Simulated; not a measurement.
**Relative stability**

Two relaxed structures of C2H5BO, closed shell (PBE0-D4/def2-TZVP; forces vanish, vibrations not checked).

A:

B1  (-0.221, 1.798, -0.254)
O2  (0.093, 0.530, -0.598)
C3  (-0.003, -0.507, 0.285)
C4  (0.308, -1.742, -0.064)
H5  (-0.101, 2.628, -1.103)
H6  (-0.598, 2.037, 0.860)
H7  (-0.350, -0.230, 1.278)
H8  (0.222, -2.541, 0.659)
H9  (0.650, -1.975, -1.064)
(Å)

B:

B1  (0.193, 0.534, -0.923)
O2  (-0.239, 1.856, -0.229)
C3  (0.023, -0.517, 0.213)
C4  (0.302, -1.802, -0.012)
H5  (-0.202, 2.643, -0.778)
H6  (-0.547, 2.016, 0.699)
H7  (-0.327, -0.243, 1.222)
H8  (0.199, -2.573, 0.747)
H9  (0.650, -2.116, -0.992)
(Å)

Basis: def2-TZVPP; cores frozen in the correlated methods. B3LYP uses VWN-RPA correlation.

(1) Which structure is lower at CCSD(T), and by how much? (To be estimated.)

No T1 diagnostic of these runs exceeds 0.016. The restricted Hartree–Fock reference is unstable towards an unrestricted one at one or more of these structures.

## Answers

(1) By the calculation: A, by 3.739 eV (electronic energy, against the other). By their contacts, A is C₂H₅BO ([BH2][O][CH][CH2]) and B is C₂H₅BO ([CH2][CH][B][OH2]).

All methods give the same order:

```
   method  E(B) − E(A) (eV)
   PBE-D4             3.658
r2SCAN-D4             3.823
  PBE0-D4             3.781
 B3LYP-D4             3.815
  wB97M-V             3.749
       HF             4.037
      MP2             3.855
     CCSD             3.784
  CCSD(T)             3.739
```

Labels in which every atom is bracketed show which atoms are joined, not bond orders.

For scale, one of the runs: CCSD(T)/def2-TZVPP, 194 basis functions, launched by `dft run in.yaml --threads 2 --pin off --events-out ev --progress --plain --max-ram 4352MiB`. Hardware: 2 CPU threads of an Arm Neoverse V2, shared host. Wall time 68 s; peak host memory 2.3 GiB.
